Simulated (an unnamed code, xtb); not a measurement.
One start, two levels: TiCl3(OH) (intended: bonds Ti1–Cl2, Ti1–Cl3, Ti1–Cl4, Ti1–O5, O5–H6), bond O5-H6 stretched by 0.9 A.

```xyz
6

Ti     0.1368     0.2372    -0.3153
Cl    -1.2810     1.2053    -1.5685
Cl     1.4388     1.8099     0.2898
Cl     1.3177    -0.8778    -1.6890
O     -0.4997    -0.6836     0.9213
H     -1.1126    -1.6908     2.3617
```
Charge 0, spin multiplicity 3.

With GFN2-xTB in xtb the first stationary point (minimum) lies 44.6 kcal/mol below the start; it rearranges (lost O5–H6; formed Ti1–H6); point group Cs.

Question: What does PBE0/def2-TZVP, unrestricted as run in the unnamed code give from the same start?

Answer: A different structure: the first stationary point (very flat minimum (lowest mode 6i cm⁻¹; its symmetry is not resolved)) lies 17.1 kcal/mol below the start; it ends as separated Cl3OTi + H (closest contact O5···H6 3.5 Å); point group C1.
Bonds (Å): Ti1–Cl2 2.177, Ti1–Cl3 2.177, Ti1–Cl4 2.170, Ti1–O5 1.786; angles (°): Cl2–Ti1–Cl3 110.4, Cl2–Ti1–Cl4 113.9, Cl2–Ti1–O5 109.1, Cl3–Ti1–Cl4 114.0, Cl3–Ti1–O5 109.1, Cl4–Ti1–O5 99.7; closest contact between the pieces: O5···H6 3.47. The multiplicity was held at 3; other spin states were not compared, and one may lie lower.
GFN2-xTB: This xTB method has no spin polarisation; the multiplicity only sets the occupations.
PBE0: Another start of this set ends 61.0 kcal/mol lower at this level (the intended structure, bonds Ti1–Cl2, Ti1–Cl3, Ti1–Cl4, Ti1–O5, O5–H6; Cs).
PBE0: <S²> = 2.01.
PBE0: Which piece holds the spin is not read from the run.
PBE0: Distances between the pieces and their soft modes are only loosely converged. Bonds are judged by distance (1.2 times the sum of covalent radii, 1.32 for bridging hydrogen, 1.5 where pieces are held stiffly; atoms across a flat four-ring of two O, N, S or halogen bridges, and doubly bridged s-block atoms, are not joined).
